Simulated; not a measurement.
Problem. Neutral copernicium, configuration [Rn] 5f14 6d10 7s2 (a chosen configuration; the ground configuration is not known). Calculated with a radial shooting solver on a logarithmic mesh with Libxc functionals: Dirac Kohn-Sham, BLYP, spin-unpolarised, spherical densities, finite nucleus; Fermi nuclear charge, rms radius 6.07 fm (estimated from 0.836 A^(1/3) + 0.57 fm).

Spin-orbit splittings of the eigenvalues, e(l+1/2) - e(l-1/2), with zeta = 2 splitting/(2l+1) and mean radii in bohr:

| shell | occ. | splitting (eV) | zeta (eV) | <r> j=l-1/2 | <r> j=l+1/2 |
|---|---|---|---|---|---|
| 2p | 6 | 10840 | 7229 | 0.03121 | 0.04461 |
| 3p | 6 | 2620 | 1747 | 0.09861 | 0.1225 |
| 3d | 10 | 447.8 | 179.1 | 0.1044 | 0.1109 |
| 4p | 6 | ? | ? | 0.2245 | 0.2681 |
| 4d | 10 | 120.5 | 48.18 | 0.2595 | 0.2711 |
| 4f | 14 | 35.41 | 10.12 | 0.2503 | 0.2557 |
| 5p | 6 | 213.2 | 142.2 | 0.4609 | 0.5466 |
| 5d | 10 | 30.18 | 12.07 | 0.5783 | 0.6040 |
| 5f | 14 | 6.317 | 1.805 | 0.7032 | 0.7203 |
| 6p | 6 | 43.86 | 29.24 | 0.9938 | 1.232 |
| 6d | 10 | 3.173 | 1.269 | 1.668 | 1.832 |

Estimate the 4p splitting.

Solution. 745.7 eV (zeta = 497.1 eV).

Timing: the run behind this needed 0.27 s of wall time on one thread (processor not recorded).
